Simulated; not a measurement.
The numbers below are computed, except where a source is named.
All-electron atom: Ds II in [Rn] 5f14 6d8 7s1 (not the ground configuration). Code: a radial shooting solver on a logarithmic mesh with Libxc functionals. Model: scalar-relativistic Kohn-Sham, PBE, spin-unpolarised, spherical densities, point nucleus.

X-ray form factor f0, the Fourier transform of the density (f0(0) = 109):

sin(theta)/lambda (1/angstrom),f0 (electrons)
0.05,107.757
0.1,104.379
0.15,99.667
0.2,94.420
0.25,89.167
0.3,84.169
0.4,75.218
0.5,67.618
0.6,61.177
0.8,51.038
1,43.621
1.25,36.918
1.5,31.894
2,24.090

The run behind this needed 0.21 s (wall time) on one thread of Intel Xeon Platinum 8559C. The host was shared with other jobs.
